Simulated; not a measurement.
Task: All-electron atom: Ra3+ in [Hg] 6p4 6d1 (not the ground configuration). Calculated with a radial shooting solver on a logarithmic mesh with Libxc functionals: scalar-relativistic Kohn-Sham, PBE, spin-polarised, spherical densities, point nucleus; open shells are filled with parallel spins first (spin-orbit coupling, left out, can overturn this in heavy ions). Some entries of the table are withheld. Estimate them.

orbital,occ.,eigenvalue (eV),r(max) (bohr),<1/r> (bohr^-1)
1s up,1,-104272.0,0.008771,113.8
1s down,1,-104271.9,0.008771,113.8
2s up,1,-19185.05,0.05161,26.77
2s down,1,-19185.00,0.05161,26.77
2p up,3,-16160.88,0.04364,22.83
2p down,3,-16160.82,0.04364,22.83
3s up,1,-4779.624,0.1458,9.896
3s down,1,-4779.575,0.1458,9.896
3p up,3,-3930.477,0.1476,8.773
3p down,3,-3930.422,0.1476,8.773
3d up,5,-3145.271,0.1204,8.180
3d down,5,-3145.213,0.1204,8.180
4s up,1,-1193.412,0.3258,4.298
4s down,1,-1193.327,0.3258,4.298
4p up,3,-915.7080,0.3463,3.815
4p down,3,-915.6203,0.3463,3.815
4d up,5,-619.8020,0.3502,3.443
4d down,5,-619.7032,0.3502,3.444
4f up,7,-299.9953,0.3080,3.087
4f down,7,-299.8877,0.3080,3.087
5s up,1,-269.8278,0.6884,1.893
5s down,1,-269.5770,0.6884,1.893
5p up,3,-186.9261,0.7650,1.635
5p down,3,-186.6838,0.7652,1.635
5d up,5,-96.3725,0.8803,1.325
5d down,5,-95.9867,0.8801,1.329
6s up,1,-61.1995,1.508,0.7948
6s down,1,-59.4102,1.495,0.8047
6p up,3,-41.6773,(1),0.6486
6p down,1,-39.4796,(2),0.6523
6d up,1,-22.0581,2.421,0.4616
5f up,0,-21.0997,1.353,0.7194
7s up,0,(3),(4),0.3661
6d down,0,-20.0847,2.462,0.4493
7s down,0,(5),(6),0.3605
5f down,0,-19.5303,1.308,0.7379

Result: 
(1) 6p up r(max) (bohr): 1.792
(2) 6p down r(max) (bohr): 1.778
(3) 7s up eigenvalue (eV): -21.0572
(4) 7s up r(max) (bohr): 3.306
(5) 7s down eigenvalue (eV): -19.6995
(6) 7s down r(max) (bohr): 3.332

The calculation behind this needed 0.38 s of wall time on one thread (processor not recorded).
